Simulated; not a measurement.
Two structures of C2H10SSi, singlet, reached by relaxing down either side of one saddle point (PBE0-D4/def2-TZVP). Energies are electronic, without zero-point energy. Computed with an electronic-structure code (basis: def2-TZVPP and def2-QZVPP); correlated methods freeze the cores. Extrapolation: Hartree–Fock as exp(−7.88 √X), correlation as X^−2.97. First:

```xyz
14
angstrom
Si 0.4250 -0.2646 1.2115
C 0.4675 -0.6175 -0.6279
C -0.5763 -1.6370 -1.0741
H 1.4446 0.7517 1.5950
H -0.9141 0.2489 1.6192
H 0.6890 -1.5043 1.9944
H 0.7314 3.2732 0.4435
S -0.4023 3.3263 -0.2720
H 0.3249 0.3344 -1.1495
H 1.4750 -0.9623 -0.8850
H -0.4398 -2.5984 -0.5719
H -1.5896 -1.2935 -0.8498
H -0.5235 -1.8187 -2.1505
H -1.1119 2.7615 0.7170
```

Second:

Si1  (-0.251, 0.626, 2.237)
C2  (0.794, -0.507, -1.694)
C3  (-0.532, -1.116, -1.277)
H4  (-0.014, 1.117, 3.618)
H5  (-1.443, -0.254, 2.208)
H6  (0.947, -0.127, 1.785)
H7  (1.098, 0.286, -1.006)
S8  (-0.718, 2.236, 0.910)
H9  (0.733, -0.067, -2.692)
H10  (1.590, -1.256, -1.713)
H11  (-0.467, -1.574, -0.286)
H12  (-1.320, -0.360, -1.239)
H13  (-0.853, -1.894, -1.974)
H14  (0.437, 2.891, 1.121)
(Å)

Question: Which bonds change from the first to the second?

Answer: C₂H₈Si (CC[SiH3]) + H₂S → SiH₄S ([SiH3][SH]) + C₂H₆ (CC); bonds formed: Si1–S8, C2–H7; bonds broken: Si1–C2, H7–S8.

Question: Give the saddle point's structure and its height above each. (To be estimated.)

Answer: The calculation gives: 2.381 eV above the first and 3.036 eV above the second (CCSD(T) at an estimated basis limit (MP2 extrapolated from triple and quadruple zeta, plus CCSD(T) − MP2 in triple zeta)).
Si1  (0.017, 0.103, 1.389)
C2  (0.496, -0.207, -0.695)
C3  (-0.550, -1.185, -1.193)
H4  (1.039, 0.725, 2.260)
H5  (-1.429, 0.106, 1.700)
H6  (0.360, -1.362, 1.495)
H7  (0.061, 0.907, -0.174)
S8  (-0.503, 2.467, 0.557)
H9  (0.761, 0.506, -1.489)
H10  (1.441, -0.666, -0.395)
H11  (-0.776, -1.945, -0.442)
H12  (-1.477, -0.664, -1.442)
H13  (-0.203, -1.698, -2.093)
H14  (0.763, 2.913, 0.522)
(Å)

T1 diagnostic: at most 0.012.

Labels in which every atom is bracketed show which atoms are joined, not bond orders.

For scale, one of the runs: CCSD(T)/def2-TZVPP, 286 basis functions, launched by `dft run in.yaml --threads 8 --pin off --events-out ev --progress --plain --max-ram 19148MiB`. Hardware: 8 CPU threads of an Intel Xeon 6975P-C, shared host. Wall time 25 s; peak host memory 8.9 GiB.
